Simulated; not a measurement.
Species: C4H10OSi, net charge 0, singlet state. SMILES: C[SiH2]CC(C)=O
Coordinates optimised at B3LYP-D3(BJ)/def2-TZVP:
```
C
H 1 1.0916
H 1 1.0918 2 109.43
C 1 1.5031 2 109.17 3 -122.65
O 4 1.2126 1 121.63 2 -34.23
C 4 1.5122 5 121.69 1 178.18
H 6 1.0874 4 110.14 5 -7.39
H 6 1.0924 7 110.17 4 122.31
H 6 1.0934 7 109.46 8 117.38
Si 1 1.9014 2 107.08 3 117.27
H 10 1.4838 1 107.68 2 -66.05
H 10 1.4853 11 108.01 1 116.71
C 10 1.8673 11 111.32 12 121.76
H 13 1.0910 10 110.43 11 175.10
H 13 1.0915 14 108.61 10 -122.04
H 13 1.0916 14 107.71 15 -116.96
```

Wanted: vertical ionisation energy (to the doublet state of charge +1; each state is the SCF solution reached for its spin), in eV. Cores are frozen in the correlated levels unless marked. Open shells are spin-unrestricted. Spin-orbit coupling is left out. Non-relativistic. 

```csv
level,program,vertical ionisation energy (eV)
HF/aug-cc-pV(D+d)Z,unnamed code,8.09
PBE/def2-TZVPD,unnamed code,8.98
r2SCAN/def2-TZVPD,unnamed code,9.05
RI-MP2/aug-cc-pV(T+d)Z,unnamed code,9.96
SCS-MP2/aug-cc-pV(D+d)Z,unnamed code,9.72
CCSD/aug-cc-pV(D+d)Z,unnamed code,9.30
```
